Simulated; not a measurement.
Reaction (hydrogen abstraction from a Ga–H bond): `C[N](C)[GaH2]` + F• → `C[N](C)[GaH]`• + H–F

Gas-phase electronic energies from the program, PBE0-D4/def2-TZVP geometries. CCSD(T)/CBS is the MP2 limit (def2-TZVPP, def2-QZVPP) plus CCSD(T) − MP2 in def2-TZVPP, frozen cores. This one scheme is used for every species, atoms too. DFT in def2-TZVPP. B3LYP here is the variant with VWN-RPA as its local correlation; programs differ in this. No spin–orbit coupling; open shells (•) take unrestricted orbitals. Spin–orbit coupling would lower the free atoms: a little for F. For Ga outer-core shells are correlated without core-valence functions, so the limit isn't a true one: a few kJ/mol of doubt a bond, and 10 to 20 or more in all where bonds break to atoms. Scalar relativity is left out up to krypton.

| level | ΔE (kJ/mol) |
| --- | --- |
| B3LYP-D4 | -222.0 |
| SCS-MP2/def2-TZVPP | -222.8 |
| CCSD/def2-TZVPP | -207.8 |
| SCS-MP2/def2-QZVPP | -228.3 |

(1) What does CCSD(T)/CBS give? (Estimate.)

Largest T1 diagnostic among the species: 0.016.

Results:

(1) The program gave: -223.6 kJ/mol. The listed levels differ from it by 1.6, 0.8, 15.8, -4.7 kJ/mol.

In def2-TZVPP, CCSD(T) changes the Hartree–Fock value by −86.6 kJ/mol (the triples alone add −7.0 kJ/mol) and MP2 changes it by −115.0 kJ/mol. From PBE to PBE0 (25 % exact exchange), in def2-TZVPP and without D4, ΔE moves by +24.3 kJ/mol.

CCSD(T)/CBS has its own doubt, a few kJ/mol and more with outer-core shells, so smaller differences from it don't rank the levels.

Wall-clock times of runs on species here (2 to 12 atoms): CCSD(T)/def2-QZVPP single point, 0.75 s on 2 threads; B3LYP-D4/def2-TZVPP single point (3 runs), 0.25 to 15 s each on 2 to 4 threads; MP2/def2-QZVPP single point, 23 s on one NVIDIA H100 GPU, with 2 threads; PBE0-D4/def2-TZVP vibrational analysis (2 runs), 1.2 s to 2.8 min each on 2 to 4 threads. They ran on AMD EPYC 7R13 or Arm Neoverse V1 (where recorded). Some hosts and some GPUs were shared with other jobs. The program was a development build.
